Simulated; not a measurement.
Reaction (ligand exchange at the Si–C bond): `C[SiH2]C(O)(F)F` + `PS` → `C[SiH2]SP` + `OC(F)F`

Isolated molecules relaxed with PBE0-D4/def2-TZVP; ΔE leaves out vibrations. CCSD(T)/CBS is the MP2 limit (def2-TZVPP, def2-QZVPP) plus CCSD(T) − MP2 in def2-TZVPP, frozen cores. This one scheme is used for every species. Functionals use def2-TZVPP. One conformer a species, not always the lowest.

```csv
species,r2SCAN energy (Eh)
`C[SiH2]C(O)(F)F`,-644.21482
`PS`,-741.31877
`C[SiH2]SP`,-1071.33806
`OC(F)F`,-314.22919
```

Problem. Work out ΔE.

Solution. ΔE = (-1071.33806) + (-314.22919) − (-644.21482) − (-741.31877) = -0.03366 Eh = -0.92 eV. CCSD(T)/CBS gives -0.94 eV.

Largest T1 diagnostic among the species: 0.012.

The D4 term adds −0.05 eV with B3LYP and −0.02 eV with PBE0; it sums over pairs of atoms, weighted by their polarisabilities, and B3LYP, whose exchange is more repulsive, gets the larger term. From PBE to PBE0 (25 % exact exchange), in def2-TZVPP and without D4, ΔE moves by −0.07 eV.

B3LYP here is the variant with VWN-RPA as its local correlation; programs differ in this.

Wall-clock times of runs on species here (5 to 12 atoms): PBE0-D4/def2-TZVPP single point (4 runs), 1.1 to 3 s each; CCSD(T)/def2-TZVPP single point (4 runs), 4.2 s to 3.2 min each. They ran on 2 to 4 threads of various Arm Neoverse and Intel Xeon processors (where recorded). Some hosts were shared, so the times are rough. The program was a development build.
